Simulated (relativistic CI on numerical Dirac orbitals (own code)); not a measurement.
## Forbidden transitions in Th⁷⁴⁺

Method of calculation: Dirac-Coulomb-Breit CI, orbitals from a KLI potential per configuration, a model potential for QED, unscaled Slater integrals (own radial code, finite nucleus).

Configuration list (outside the closed core [Ne]): 3s²3p⁴, 3s²3p³3d, 3s3p⁵, 3p⁶, 3s3p⁴3d, 3s3p³3d², 3p⁵3d, 3s²3p²3d4p, 3s²3p³4s, 3s3p³3d4s, 3p⁵4s, 3s²3p³4p, 3p⁵4p, 3s²3p³4d, 3s²3p³4f, 3s3p⁴4s, 3p⁴3d4p, 3s3p⁴4p, 3s3p⁴4d, 3s3p⁴4f, 3s²3p³5s, 3s²3p²4s4p, 3s²3p³5p, 3s²3p³5d, 3s²3p³5f, 3s²3p³5g, 3s3p³4s², 3s3p⁴5s, 3s²3p²3d², 3s²3p3d³, 3s3p²3d³, 3s²3p3d²4s, 3s²3p3d²4p, 3s²3p3d²4d, 3p⁴3d², 3p³3d³, 3p³3d²4s, 3p³3d²4p, 3p³3d²4d, 3s²3p²3d4s, 3s3p²3d²4s, 3s²3p3d4s², 3s²3p3d4s4p, 3s²3p3d4s4d, 3p⁴3d4s, 3p³3d4s², 3p³3d4s4p, 3p³3d4s4d, 3s²3p²4s², 3s3p²3d4s², 3s²3p4s²4p, 3s²3p4s²4d, 3s²3p²4p², 3s²3p3d4p², 3s3p²3d4p², 3s²3p4s4p², 3s²3p4p³, 3s²3p4p²4d, 3s3p³4s4p, 3s3p²3d4s4p, 3s3p²4s²4p, 3s3p²4s4p², 3s3p²4s4p4d. Double excitations out of closed p, d and f shells are left out; levels of such configurations are missing from the list, as are those of other unlisted configurations, and high levels can miss mixing partners. These lack a partner that the ground configuration has and come out too high: 3s²3p³4f, 3s3p⁴4p, 3s3p⁴4d, 3s3p⁴4f, 3s²3p³5s.

```csv
λ vac (nm),Lower,Upper,Type,A (s⁻¹),log gf
1.2925,3s²3p³3d ⁵D°4 [34],3s²3p³3d ³D°3 [239],M1,2.81e+09,-3.31
1.3067,3s²3p³3d ³F°4 [7],3s²3p³3d ¹F°3 [42],M1,2.96e+09,-3.28
1.3129,3s²3p³3d ³D°3 [35],3s²3p³3d ³D°2 [234],M1,4.91e+09,-3.20
1.3236,3s²3p³3d ⁵D°4 [34],3s²3p³3d ³F°4 [230],M1,4.77e+09,-2.95
1.3240,3s²3p⁴ ³P1 [17],3s²3p⁴ ³P0 [117],M1,1.41e+10,-3.43
1.3390,3s²3p⁴ ³P2 [1],3s²3p⁴ ¹D2 [18],M1,3.43e+09,-3.34
1.3547,3s²3p³3d ³F°4 [7],3s²3p³3d ³G°5 [37],M1,1.11e+09,-3.47
1.3558,3s²3p⁴ ³P2 [1],3s²3p⁴ ³P1 [17],M1,5.67e+09,-3.33
1.3598,3s²3p³3d ³F°4 [7],3s²3p³3d ³F°4 [36],M1,7.48e+08,-3.73
1.3655,3s²3p³3d ³F°3 [4],3s²3p³3d ³G°4 [28],M1,1.08e+09,-3.56
1.3761,3s²3p³3d ³D°2 [3],3s²3p³3d ³F°2 [24],M1,3.47e+09,-3.31
1.3836,3s²3p³3d ³F°4 [7],3s²3p³3d ³D°3 [35],M1,1.54e+09,-3.51
1.3841,3s²3p³3d ³F°4 [7],3s²3p³3d ⁵D°4 [34],M1,4.44e+09,-2.94
1.3910,3s²3p³3d ³D°1 [5],3s²3p³3d ⁵D°0 [25],M1,6.44e+09,-3.73
1.3919,3s²3p³3d ³D°1 [10],3s²3p³3d ³D°2 [40],M1,3.57e+09,-3.29
1.3944,3s²3p³3d ³D°1 [5],3s²3p³3d ³F°2 [24],M1,9.09e+08,-3.88
1.3954,3s²3p⁴ ¹S0 [2],3s²3p⁴ ³P1 [17],M1,2.12e+09,-3.73
1.4011,3s²3p³3d ³D°2 [8],3s²3p³3d ³D°3 [35],M1,3.20e+09,-3.18
1.4329,3s²3p²3d² ¹G4 [15],3s²3p²3d² ³H5 [76],M1,1.23e+09,-3.38
1.4387,3s²3p³3d ³D°3 [9],3s²3p³3d ⁵D°4 [34],M1,1.95e+09,-3.26
```

Terms are leading LS components. Brackets give the number of a level in order of energy, since labels repeat. The list gives strong lines, with weight on those to low levels, among the lowest 400 of 10362 levels, so that lines to higher ones, which can be the strongest, are missing. Levels whose partners in the same complex of configurations lie outside the list can be far off, and so can their lines. Rates are taken at the computed energies, electric ones in the length gauge.

At this charge energies of transitions that change n are usually good to better than 1 %, and those within a shell (Δn = 0) to a few per cent.

LS names give the leading component of a level, which can be under half, so a name can repeat, a term be missing and a line seem to break the LS rules.

The calculation behind this took 15 s (wall time) on one thread of Arm Neoverse V1. The host was shared, so the time is rough.
